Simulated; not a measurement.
Values are calculated unless marked as measured or tabulated.
Neutral curium inside a hard spherical wall (all orbitals vanish at R), configuration held at [Rn] 5f7 6d1 7s2 and not refilled when levels cross. Code: a radial shooting solver on a logarithmic mesh with Libxc functionals. Model: scalar-relativistic Kohn-Sham, LDA (Slater exchange, VWN5 correlation), spin-polarised, spherical densities, finite nucleus; open shells are filled with parallel spins first (spin-orbit coupling, left out, can overturn this in heavy ions); Fermi nuclear charge, rms radius 5.8153 fm. Eigenvalues in eV for spin up, with the zero of energy where the potential of the charges vanishes at infinity; a dash marks a level that is unbound or too diffuse for the functional's potential to be trusted. A positive occupied level is held by the wall or, in an anion where self-interaction has pushed it up, behind a barrier. The pressure on the wall is -dE/dV.

\begin{tabular}{lrrrrrrrrr}
R (bohr) & E (hartree) & kinetic (hartree) & e(6p) & e(5f) & e(7s) & e(6d) & e(7p, empty) & e(7d, empty) & pressure (GPa) \\ \hline
free & -31184.3666 & 37302.102 & -27.107 & -8.226 & -4.956 & -2.612 & -1.281 & - & 0 \\
10 & -31184.3649 & 37302.119 & -26.989 & -8.106 & -4.865 & -2.507 & -0.983 & 3.015 & 0.0414 \\
8 & -31184.3533 & 37302.207 & -26.556 & -7.665 & -4.491 & -2.111 & -0.146 & 5.697 & 0.497 \\
6 & -31184.2637 & 37302.697 & -24.963 & -6.009 & -2.648 & -0.496 & 3.313 & 13.486 & 6.93 \\
5 & -31184.0676 & 37303.602 & -23.074 & -3.966 & 0.446 & 1.752 & 8.613 & 23.188 & 31.0 \\
3.5 & -31182.4074 & 37310.825 & -14.886 & 5.307 & 19.910 & 13.313 & 37.753 & 66.200 & 547 \\
2.5 & -31173.8622 & 37344.687 & 11.296 & 31.219 & 90.627 & 51.257 & 127.90 & 178.64 & 7570 \\
\end{tabular}

Timing: 7 timed runs behind this took 0.34 to 0.39 s of wall time each (median 0.36 s), on one thread (processor not recorded).
